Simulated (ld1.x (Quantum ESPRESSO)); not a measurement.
# Which change was made? (Fr, TM)

ld1.x (Quantum ESPRESSO) 7.5 input, shortened:

```
&input
   title='Fr', zed=87., rel=1, dft='PBE', iswitch=3,
   config='[Rn] 5f-2 6d0 7s0.75 7p0'
 /
 &inputp
   pseudotype=2, tm=.true., lloc=-1, rcloc=2.85,
   nlcc=.true., rcore=2.60
 /
4
7S  1  0   0.75   0.00  3.20  3.20  0.0
7P  2  1   0.00   0.00  3.50  3.50  0.0
6D  3  2   0.00   0.00  4.20  4.20  0.0
5F  4  3  -2.00  -0.15  3.50  3.50  0.0
 &test
   configts(1)='6d0 7s0.75 7p0'
 /
```

Cutoffs, loose and tight: the cutoffs (Ry, on a coarse ladder) from which the occupation-weighted sum of valence levels, in a spherical-Bessel basis at the reference potential, stays within 10 and 1 mRy of its value at 400 Ry. They do not see the model core or the augmentation charge, which bear on the density cutoff. Test errors are all-electron minus pseudo excitation energies from the reference, over the configurations 6d0 7s1 7p0; 6d0 7s0.5 7p0; 6d0 7s0 7p1; 6d1 7s0 7p0; 6d0.5 7s0.5 7p0; variants that change the core or the reference have their own tests. The largest error is taken over the tests solved by every variant that gives reliable tests at all, those not shown here included: 6d0 7s0 7p1; 6d0 7s0.5 7p0; 6d1 7s0 7p0.

The base gives: outcome: generated; cutoff, loose: 6 Ry; cutoff, tight: 8 Ry; bound ghosts: p, s; largest test error (meV): -9.4.

Question: After one change the result is: outcome: generated; cutoff, loose: 6 Ry; cutoff, tight: 8 Ry; bound ghosts: p, s, d; largest test error (meV): -18. Which change was it?
A. core [Xe] 4f14 5d10, valence charge 9; reference 6s2 6p6 6d0 7s0.5 7p0.5; waves now 6p (bound): rc 3.25 bohr; 6d (bound): rc 4.20 bohr; 5f channel at -0.15 Ry: rc 4.10 bohr; 6s (bound): rc 2.85 bohr; local potential the s channel; core correction a·sin(br)/r model core inside 2.20 bohr
B. wave 7p (bound): rc 3.50 bohr becomes 7p (bound): rc 4.32 bohr
C. reference 7s1 7p0; wave 6d (bound): rc 4.20 bohr becomes 6d channel at 0.4 Ry: rc 4.20 bohr

Answer: C. The others give: wave 7p (bound): rc 3.50 bohr becomes 7p (bound): rc 4.32 bohr → outcome: generated; cutoff, loose: 6 Ry; cutoff, tight: 8 Ry; bound ghosts: s, p; largest test error (meV): -11 | core [Xe] 4f14 5d10, valence charge 9; reference 6s2 6p6 6d0 7s0.5 7p0.5; waves now 6p (bound): rc 3.25 bohr; 6d (bound): rc 4.20 bohr; 5f channel at -0.15 Ry: rc 4.10 bohr; 6s (bound): rc 2.85 bohr; local potential the s channel; core correction a·sin(br)/r model core inside 2.20 bohr → outcome: failed: run_pseudo: Errors in PS-KS equation.

Run times: 4 timed runs behind this (1 unconverged or failed) lasted 0.77 to 1.6 s of wall time each, on one thread (processor not recorded).
